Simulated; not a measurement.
```yaml
crystal:
  periodic: [false, false, false]
  atoms:
    - {symbol: Zn, position_ang: [0.364245, -0.840083, 0.412849]}
    - {symbol: C, position_ang: [0.369156, -0.862774, 2.585876]}
    - {symbol: H, position_ang: [-0.785358, -0.782938, 3.036998]}
    - {symbol: H, position_ang: [1.028868, 0.085790, 3.041838]}
    - {symbol: H, position_ang: [0.873087, -1.917100, 3.009082]}
    - {symbol: S, position_ang: [0.376661, -0.858882, -2.044814]}
    - {symbol: C, position_ang: [-0.431275, 1.005032, -2.423268]}
    - {symbol: H, position_ang: [-1.583273, 1.121561, -1.977393]}
    - {symbol: H, position_ang: [-0.487472, 1.123723, -3.656701]}
    - {symbol: H, position_ang: [0.275361, 1.925682, -1.984479]}
basis:
  gaussian: {orbitals: def2-SVP, final_grid: {core_spheres: 5, valence_spheres: 4, degree: 11}}
magnetization: {spin_polarized: true, initial_magnetization: 2}
hamiltonian: {xc: {name: CAM-B3LYP}, dispersion: d4}
scf: {lower_state_search: off}
output: {forces: true}
```

```sh
$ dft run in.yaml --threads 4 --pin off --events-out ev --progress --plain --max-ram 3916MiB
```

It prints (some lines left out):

```
Functional definition: CAM-B3LYP
1061 factors; integrals over basis functions are off by at most 1.2e-3 eV
276 factors; integrals over basis functions are off by at most 9.7e-5 eV
mean field evaluation 1: about -61405.7453 eV, gradient 3.3e1 eV
mean field evaluation 2: about -61402.7948 eV, gradient 4.0e1 eV
mean field evaluation 4: about -61411.1881 eV, gradient 1.8e0 eV
mean field evaluation 8: about -61411.3415 eV, gradient 2.3e-1 eV
mean field evaluation 16: about -61411.3463 eV, gradient 5.3e-2 eV
mean field evaluation 32: about -61411.3470 eV, gradient 3.8e-5 eV
mean field -61411.34701723 eV, -2256.8253767772 hartree, gradient 6.3e-6 eV, S^2 2.012069; 0 other end points of the search recorded, 0 dependent functions left out
reference -61411.34713802 eV, -2256.8253812162 hartree; 33, 31 occupied and 74, 76 virtual orbitals, 1061 factors
Total energy: -61411.49164461 eV, -2256.8306917353 hartree
Atom 0 at     0.364245    -0.840083     0.412849 Å, force     0.153865    -0.349320     2.353926 eV/Å
Atom 1 at     0.369156    -0.862774     2.585876 Å, force    -0.000214    -0.035618     2.269193 eV/Å
Atom 2 at    -0.785358    -0.782938     3.036998 Å, force     2.933637    -0.177271    -1.060453 eV/Å
Atom 3 at     1.028868     0.085790     3.041838 Å, force    -1.691165    -2.386318    -1.068589 eV/Å
Atom 4 at     0.873087    -1.917100     3.009082 Å, force    -1.289775     2.704754    -1.093360 eV/Å
Atom 5 at     0.376661    -0.858882    -2.044814 Å, force    -0.978296     2.253469    -1.317530 eV/Å
Atom 6 at    -0.431275     1.005032    -2.423268 Å, force    -0.693417     1.592356    -1.465520 eV/Å
Atom 7 at    -1.583273     1.121561    -1.977393 Å, force     3.178914    -0.566423    -0.996468 eV/Å
Atom 8 at    -0.487472     1.123723    -3.656701 Å, force     0.156491    -0.327121     3.356021 eV/Å
Atom 9 at     0.275361     1.925682    -1.984479 Å, force    -1.770040    -2.708508    -0.977220 eV/Å
Dipole moment:    -0.151223     0.352459    -0.857777 e Å
Checks for a lower state left out: stability, starts, cluster_reference, orbital_swaps, neighbouring_geometries, increment
```

It took 1.8 s on 4 threads of Arm Neoverse V1 on a shared host.
